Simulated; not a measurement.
Results at the PBE0-D4/def2-TZVP geometry: LUMO energy (PBE0/def2-TZVPP) -1.22 eV; HOMO energy (PBE/def2-TZVPP) -5.70 eV; LUMO energy (PBE/def2-TZVPP) -2.06 eV.

Q: Which molecule gave them?
A. `ClC1(Cl)C[SiH2]1`
B. `B[C@@H]1C[Si@@H]1F`
C. `CB[SiH2]S`
D. `C[C@H]1B[Si@@H]1F`

A: D. The others give `CB[SiH2]S`: -1.96, -6.05, -2.94; `ClC1(Cl)C[SiH2]1`: -0.68, -6.00, -1.55; `B[C@@H]1C[Si@@H]1F`: -0.90, -6.29, -1.83.

Wall-clock time of a run on species here: PBE0-D4/def2-TZVP vibrational analysis, 2.7 min. It ran on 2 threads of Arm Neoverse V2. Shared host; development build.
